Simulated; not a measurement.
`S=C[CH2][GeH3]` + HI → `[GeH3][I]` + `CC=S` at 400 K and 1 bar (ligand exchange at a Ge–C bond).

Program: an electronic-structure code. Geometries: PBE0-D4/def2-TZVP. ΔE: electronic, gas phase. CCSD(T)/CBS adds triple-zeta CCSD(T) − MP2 to the extrapolated MP2 energy (def2 sets, frozen cores). def2 core potentials past Kr. For Ge, I outer-core shells are correlated without core-valence functions, which leaves a few kJ/mol of doubt a bond. Scalar relativity is left out up to krypton. One conformer a species, not always the lowest.

```csv
species,CCSD(T)/CBS energy (Eh),H − E (kJ/mol),S (J/(mol·K))
`S=C[CH2][GeH3]`,-2553.57019,207.5,369.9
HI,-298.03592,25.7,215.0
`[GeH3][I]`,-2375.37957,81.4,302.0
`CC=S`,-476.26007,160.4,291.1
```

H − E and S are ideal-gas, rigid-rotor, harmonic terms from PBE0-D4/def2-TZVP, for one conformer and one mirror image of each species. 1 Eh = 2625.50 kJ/mol, R = 8.31446 J/(mol·K).

**Question.** By hand: ΔE, ΔH, ΔS and ΔG.

**Answer.** ΔE = (-2375.37957) + (-476.26007) − (-2553.57019) − (-298.03592) = -0.03353 Eh = -88.0 kJ/mol. Δ(H − E) = 81.4 + 160.4 − 207.5 − 25.7 = 8.6, so ΔH = -79.4 kJ/mol. ΔS = 302.0 + 291.1 − 369.9 − 215.0 = 8.2 J/(mol·K). ΔG = -79.4 − 400 × (8.2)/1000 = -82.7 kJ/mol.

**Question.** By hand: the equilibrium constant, and the temperature at which ΔG would vanish if ΔH and ΔS stayed fixed.

**Answer.** log₁₀ K = −ΔG/(RT ln 10) = 10.8. ΔH and −TΔS have one sign here, so there is no such temperature.

The number of gas molecules stays the same, so ΔS is small and ΔH decides. A doubt of 5 kJ/mol in ΔE shifts log₁₀ K by 0.7 here. Other conformers and mirror images would add mixing entropy, several J/(mol·K) or more a flexible species. These are equilibria of isolated gas molecules and say nothing of rates. Largest T1 diagnostic: 0.016 (customary marks: 0.02 for closed shells, 0.045 for open ones).

ΔS is within the doubt of such terms, so its sign, and with it that verdict, could turn.

Wall times of runs on species here (2 to 10 atoms): PBE0-D4/def2-TZVP relaxation (4 runs), 2 to 41 s each; PBE0-D4/def2-TZVP vibrational analysis (4 runs), 3.6 s to 2 min each. They ran on 2 to 4 threads of various Arm Neoverse and Intel Xeon processors (where recorded). Some hosts were shared with other jobs. The program was a development build.
